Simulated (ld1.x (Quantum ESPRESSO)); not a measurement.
PBE PAW dataset for Am (Z = 95), fully relativistic all-electron reference.

ld1.x (Quantum ESPRESSO) 7.5 input, shortened:

```
&input
   title='Am', zed=95., rel=2, dft='PBE', iswitch=3,
   config='[Rn] 5f6 6d1 7s2 7p0', rel_dist='average'
 /
 &inputp
   pseudotype=3, lpaw=.true., tm=.true., lloc=-1, rcloc=0.65,
   nlcc=.true., new_core_ps=.true.,
   which_augfun='BG', rmatch_augfun=0.55
 /
6
6S  1  0   2.00   0.00  0.65  0.75  0.0
7S  2  0   2.00   0.00  0.65  0.75  0.0
6P  2  1   6.00   0.00  2.60  3.25  0.0
7P  3  1   0.00   0.00  2.60  3.25  0.0
6D  3  2   1.00   0.00  3.20  3.85  0.0
6D  3  2   0.00   1.75  3.20  3.85  0.0
 &test
   configts(1)='6s2 6p6 6d1 7s2 7p0'
 /
```

Open shells are filled in proportion to 2j + 1 (rel_dist='average').

(1) Does the generator finish with these settings?

Results:

(1) No. ld1.x (Quantum ESPRESSO) 7.5 stopped with "run_pseudo: Errors in PS-KS equation": the pseudo-atom solver did not find the valence states with the expected number of nodes, which is the usual sign of a ghost state. Before that it printed "Warning: n=1, l=0 expected 0 nodes, found 1".

Time and hardware: the run behind this lasted 1.6 s of wall time on one thread (processor not recorded).
